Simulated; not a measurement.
Reactions of `C[Se]B(F)F`.

Program: an electronic-structure code. Geometries: PBE0-D4/def2-TZVP. ΔE: electronic, gas phase. CCSD(T)/CBS is the MP2 limit (def2-TZVPP, def2-QZVPP) plus CCSD(T) − MP2 in def2-TZVPP, frozen cores. This one scheme is used for every species. Triplets are unrestricted, without spin–orbit coupling. For As, Br, Ge, Se outer-core shells are correlated without core-valence functions, which leaves a few kJ/mol of doubt a bond. Scalar relativity is left out up to krypton. Each species was taken in one conformer, which may not be the lowest.

```json
{"reaction": "`C[Se]B(F)F` + GeH₄ → `C[Se][GeH3]` + `FBF`", "CCSD/CBS(def2) (kJ/mol)": "-3", "CCSD(T)/CBS(def2) (kJ/mol)": "-2"}
{"reaction": "`C[Se]B(F)F` + `CNC` → `CN(C)B(F)F` + `C[SeH]`", "CCSD/CBS(def2) (kJ/mol)": "-68", "CCSD(T)/CBS(def2) (kJ/mol)": "-66"}
{"reaction": "`C[Se]B(F)F` + PH₃ → `C[Se]P` + `FBF`", "CCSD/CBS(def2) (kJ/mol)": "33", "CCSD(T)/CBS(def2) (kJ/mol)": "33"}
{"reaction": "`C[Se]B(F)F` + `[F][AlH2]` → `C[Se][AlH][F]` + `FBF`", "CCSD/CBS(def2) (kJ/mol)": "-67", "CCSD(T)/CBS(def2) (kJ/mol)": "-66"}
{"reaction": "`C[Se]B(F)F` + HBr → `FB(F)Br` + `C[SeH]`", "CCSD/CBS(def2) (kJ/mol)": "-6", "CCSD(T)/CBS(def2) (kJ/mol)": "-5"}
{"reaction": "`C[Se]B(F)F` → `[CH2]` (triplet) + `FB(F)[SeH]`", "CCSD/CBS(def2) (kJ/mol)": "422", "CCSD(T)/CBS(def2) (kJ/mol)": "434"}
{"reaction": "`C[Se]B(F)F` + `[SiH3][SeH]` → `C[Se][Se][SiH3]` + `FBF`", "CCSD/CBS(def2) (kJ/mol)": "36", "CCSD(T)/CBS(def2) (kJ/mol)": "34"}
{"reaction": "`C[Se]B(F)F` + `[AsH3]` → `C[Se][AsH2]` + `FBF`", "CCSD/CBS(def2) (kJ/mol)": "19", "CCSD(T)/CBS(def2) (kJ/mol)": "20"}
{"reaction": "`C[Se]B(F)F` + CH₄ → `C[Se]B(C)F` + H–F", "CCSD/CBS(def2) (kJ/mol)": "136", "CCSD(T)/CBS(def2) (kJ/mol)": "134"}
{"reaction": "`C[Se]B(F)F` + `C=C(O)S` → `C=C(O)SC` + `FB(F)[SeH]`", "CCSD/CBS(def2) (kJ/mol)": "1", "CCSD(T)/CBS(def2) (kJ/mol)": "1"}
```

Largest T1 diagnostic: 0.013, for `FBF`.

Wall times of runs on species here (2 to 12 atoms): PBE0-D4/def2-TZVPP single point (24 runs), 0.15 to 6 s each; CCSD(T)/def2-QZVPP single point (9 runs), 0.75 s to 2.5 min each; PBE0-D4/def2-TZVP relaxation (24 runs), 0.76 to 46 s each; MP2/def2-QZVPP single point (15 runs), 7.5 to 51 s each; CCSD(T)/def2-TZVPP single point (24 runs), 0.25 s to 8.1 min each; PBE0-D4/def2-TZVP vibrational analysis (23 runs), 1.2 s to 5.4 min each. They ran on 2 to 4 threads of various AMD EPYC, Arm Neoverse and Intel Xeon processors (where recorded). Some hosts were shared with other jobs. The program was a development build.
